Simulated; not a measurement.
Saddle point of C3H8BF, singlet (C₃H₈BF ([CH3][CH2][B]([CH3])[F]) → CH₂BF ([CH2][B][F]) + C₂H₆ (CC); bonds formed: C2–H5; bonds broken: B1–C2, C4–H5), PBE0-D4/def2-TZVP structure:

B1  (-0.860, 0.608, 0.423)
C2  (0.733, -0.135, 0.206)
C3  (0.748, -1.621, -0.104)
C4  (-1.091, 1.852, -0.254)
H5  (-0.235, 0.351, -0.671)
F6  (-1.649, -0.232, 1.116)
H7  (1.485, 0.429, -0.352)
H8  (0.958, 0.044, 1.264)
H9  (1.716, -2.059, 0.146)
H10  (0.559, -1.811, -1.164)
H11  (-0.017, -2.143, 0.471)
H12  (-0.291, 2.367, -0.777)
H13  (-2.056, 2.350, -0.304)
(Å)

Energies are electronic, without zero-point energy. Barriers and step energies count from the start structure reached by relaxing down the imaginary mode; all methods use the PBE0-D4 structures, on which another method's saddle can fall below an end. Basis: def2-TZVPP, with def2-QZVPP for the basis limit; cores frozen in the correlated methods. B3LYP uses VWN-RPA correlation. Extrapolation: Hartree–Fock as exp(−7.88 √X), correlation as X^−2.97.

```csv
method,barrier (kcal/mol),step energy (kcal/mol)
SPW92,?,60.80
PBE-D4,66.90,54.95
BLYP-D4,69.60,50.62
r2SCAN-D4,71.30,56.65
B97M-V,73.99,54.83
PBE0-D4,73.00,58.30
B3LYP-D4,74.35,53.86
r2SCAN0-D4,75.55,58.89
BHLYP-D4,?,57.28
CAM-B3LYP-D4,77.43,56.46
wB97X-V,78.47,58.49
wB97M-V,76.24,56.16
B2PLYP,75.62,54.81
PBE-QIDH,76.90,60.12
RPA on PBE,?,55.14
HF,93.99,55.51
MP2,74.82,57.45
CCSD,79.53,56.82
CCSD(T),75.97,56.44
```

Task: Fill in the withheld barriers. (An estimate is asked for; the value comes from the calculation.)

Result: By the calculation: BHLYP-D4 81.66; RPA on PBE 74.93; SPW92 63.43 kcal/mol. Each is the energy of the saddle less that of the start structure, by the same method.

For comparison, the barrier by CCSD(T) at an estimated basis limit (MP2 extrapolated from triple and quadruple zeta, plus CCSD(T) − MP2 in triple zeta) is 75.62 kcal/mol.

No T1 diagnostic of these runs exceeds 0.012.

Labels in which every atom is bracketed show which atoms are joined, not bond orders.

For scale, one of the runs: CCSD(T)/def2-TZVPP, 267 basis functions, launched by `dft run in.yaml --threads 8 --pin off --events-out ev --progress --plain --max-ram 19148MiB`. Hardware: 8 CPU threads of an Intel Xeon Platinum 8488C, shared host. Wall time 98 s; peak host memory 7.2 GiB.
